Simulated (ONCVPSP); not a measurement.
## Building the ONCV potential for Sn (Z = 50) (PBEsol, scalar-relativistic).

```
Element                 : Sn (Z = 50)
Generator               : ONCVPSP 4.0.1
Type                    : optimised norm-conserving Vanderbilt (ONCV)
Functional              : PBEsol
Relativity              : scalar-relativistic
Frozen core             : [Kr]
Valence charge          : 14
Reference configuration : 4d10 5s1.75 5p2.25
Partial waves           : 5s: rc 1.95 bohr, ncon 4, nbas 8, qcut 4.1 1/bohr, 3 projectors, debl 3.6 Ha; 5p: rc 2.20 bohr, ncon 4, nbas 7, qcut 4.2 1/bohr, 2 projectors, debl 0.4 Ha; 4d: rc 1.65 bohr, ncon 3, nbas 7, qcut 9.7 1/bohr, 2 projectors, debl 1.1 Ha
Local potential         : polynomial inside 1.10 bohr (lpopt 5, dvloc0 0 Ha)
Core correction         : none
```

(1) Does this generation succeed?

Results:

(1) No. ONCVPSP 4.0.1 stopped with "ERROR pspot: first pseudo wave function has node, program will stop": the optimised pseudo-wave of the first projector has a node, so the radial equation cannot be inverted for a potential. It happened in the s channel.

Timing: the ONCVPSP run behind this lasted 0.35 s of wall time on one thread (processor not recorded).
